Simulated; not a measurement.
Results of a calculation; reference values are marked as such.
Sn X, 41 electrons, occupied as [Ar] 3d10 4s2 4p5 4d6 (not the ground configuration). Code: a radial shooting solver on a logarithmic mesh with Libxc functionals. Model: scalar-relativistic Kohn-Sham, LDA (Slater exchange, Perdew-Wang correlation), spin-polarised, spherical densities, finite nucleus; open shells are filled with parallel spins first (spin-orbit coupling, left out, can overturn this in heavy ions); Fermi nuclear charge, rms radius 4.6519 fm.

Normalised radial functions P(r) = r R(r), r in bohr:

r         3d down  4p down    4d up
0.001005   0.0000   0.0011   0.0000
0.001298   0.0000   0.0017   0.0000
0.001676   0.0000   0.0026   0.0000
0.002165   0.0000   0.0041   0.0000
0.002775   0.0001   0.0064   0.0000
0.003585   0.0002   0.0100   0.0001
0.00463    0.0004   0.0157   0.0002
0.005981   0.0008   0.0245   0.0004
0.007726   0.0017   0.0381   0.0008
0.009981   0.0035   0.0584   0.0016
0.01289    0.0070   0.0885   0.0032
0.01665    0.0140   0.1313   0.0063
0.02134    0.0270   0.1874   0.0121
0.02757    0.0520   0.2610   0.0233
0.03561    0.0979   0.3457   0.0438
0.046      0.1782   0.4265   0.0796
0.05942    0.3113   0.4745   0.1384
0.07676    0.5167   0.4464   0.2279
0.09915    0.8046   0.2972   0.3498
0.1281     1.1586   0.0101   0.4903
0.1641     1.5062  -0.3480   0.6060
0.212      1.7643  -0.6531   0.6366
0.2739     1.8024  -0.6888   0.4983
0.3538     1.5648  -0.3239   0.1499
0.457      1.1171   0.3499  -0.3563
0.5903     0.6278   1.0010  -0.8558
0.7625     0.2631   1.2693  -1.1369
0.985      0.0767   1.0629  -1.0804
1.262      0.0151   0.6314  -0.7716
1.63       0.0016   0.2495  -0.3931
2.106      0.0001   0.0612  -0.1338
2.721      0.0000   0.0082  -0.0274

3d down: eigenvalue -639.70 eV, 0 radial nodes, <r> = 0.313 bohr, 90 % of the charge inside 0.494 bohr. 4p down: eigenvalue -238.94 eV, 2 radial nodes at r = 0.129, 0.403 bohr, <r> = 0.837 bohr, 90 % of the charge inside 1.22 bohr. 4d up: eigenvalue -175.29 eV, 1 radial node at r = 0.384 bohr, <r> = 0.929 bohr, 90 % of the charge inside 1.38 bohr.

Cost: the run behind this took 0.27 s (wall time) on one thread (processor not recorded).
